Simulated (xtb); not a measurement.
xtb input (GFN2-xTB):

```bash
xtb mol.xyz --gfn 2 --ohess tight --chrg 0 --uhf 0
```
mol.xyz:
```
18

C      2.57539008    -0.00061407    -0.49607451
C      1.03321298     0.29663412    -0.61043175
C      0.27824527    -0.26777138     0.54396940
C     -1.15250871     0.04994497     0.48821884
C     -1.75128748     0.96298599     1.33718783
C     -1.99106662    -0.66588456    -0.51021531
H      2.98042064     0.40789942     0.40761506
H      3.09191311     0.39769924    -1.41067024
H      2.73542110    -1.10740220    -0.48063449
H      0.68673626    -0.13982088    -1.58637485
H      0.95754678     1.35157065    -0.75525587
H      0.45390451    -1.32848382     0.59271177
H      0.69233400     0.16907192     1.46219949
H     -2.83399444     1.16033704     1.28275386
H     -1.15052381     1.51837964     2.07562071
H     -3.04013500    -0.42738054    -0.40556798
H     -1.89025263    -1.73262280    -0.39744484
H     -1.71163218    -0.44165621    -1.55009781
```

End of the output:

```
   ------------------------------------------------------------------------
    298.15    0.903896E-02    0.171822E+00    0.412493E-01    0.130573E+00
   ------------------------------------------------------------------------

         :::::::::::::::::::::::::::::::::::::::::::::::::::::
         ::                  THERMODYNAMIC                  ::
         :::::::::::::::::::::::::::::::::::::::::::::::::::::
         :: total free energy         -18.810843384375 Eh   ::
         ::.................................................::
         :: total energy              -18.941416381369 Eh   ::
         :: zero point energy           0.162783373895 Eh   ::
         :: G(RRHO) w/o ZPVE           -0.032210376901 Eh   ::
         :: G(RRHO) contrib.            0.130572996994 Eh   ::
         :::::::::::::::::::::::::::::::::::::::::::::::::::::

optimized geometry written to: xtbopt.xyz

           -------------------------------------------------
          | TOTAL ENERGY              -18.941416381369 Eh   |
          | TOTAL ENTHALPY            -18.769594044557 Eh   |
          | TOTAL FREE ENERGY         -18.810843384375 Eh   |
          | GRADIENT NORM               0.000108480667 Eh/α |
          | HOMO-LUMO GAP               5.257313643995 eV   |
           -------------------------------------------------

------------------------------------------------------------------------
------------------------------------------------------------------------
 total:
 SCF:
 ANC optimizer:
 analytical hessian:
```
